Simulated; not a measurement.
An input meant for C₂H₇AlO⁻, that is AlMe2(OH) with one electron more (charge -1, doublet).

```yaml
crystal:
  periodic: [false, false, false]
  atoms:
    - {symbol: Al, position_ang: [-0.177104, -0.306114, 0.113744]}
    - {symbol: C, position_ang: [1.761357, -0.421788, -0.178444]}
    - {symbol: H, position_ang: [2.231702, 0.566248, -0.362565]}
    - {symbol: H, position_ang: [1.986453, -1.064608, -1.057342]}
    - {symbol: H, position_ang: [2.274680, -0.889122, 0.688644]}
    - {symbol: C, position_ang: [-1.238616, 1.324346, -0.152970]}
    - {symbol: H, position_ang: [-1.634916, 1.696395, 0.816929]}
    - {symbol: H, position_ang: [-2.123080, 1.130261, -0.796421]}
    - {symbol: H, position_ang: [-0.657114, 2.150376, -0.612123]}
    - {symbol: O, position_ang: [-0.983608, -1.698241, 0.626992]}
    - {symbol: H, position_ang: [-1.439745, -2.487743, 0.913565]}
basis:
  gaussian: {orbitals: aug-cc-pVDZ}
total_charge: -1
magnetization: {spin_polarized: true, initial_magnetization: 1}
hamiltonian: {xc: {name: SVWN5}, pseudopotentials: {relativity: scalar}}
outputs: {forces: true}
```

```sh
$ dft run in.yaml --threads 4 --pin off --events-out ev --progress --plain --max-ram 3916MiB
```

It prints (some lines left out):

```
Error: YAML parse error: error: line 20 column 1: unknown field `outputs`, expected one of crystal, accuracy, basis, kpoints, hamiltonian, magnetization, projection, total_charge, correlation, batch, efield, external_charges, scf, relax, neb, saddle, md, ramp, phonons, dielectric, real_time, elastic, magnetic_configurations, gw, evaluate, workflow, output, checkpoint, execution
18 | magnetization: {spin_polarized: true, initial_magnetization: 1}
19 | hamiltonian: {xc: {name: SVWN5}, pseudopotentials: {relativity: s…
20 | outputs: {forces: true}
```

(1) What is wrong with this run?

## Answers

(1) The input holds a key that doesn't belong there. The program refused the input.

Cost: the calculation behind this (11 atoms in its input) lasted 0.05 s of wall time on 4 threads of Arm Neoverse V1. The host was shared, and the program was a development build.
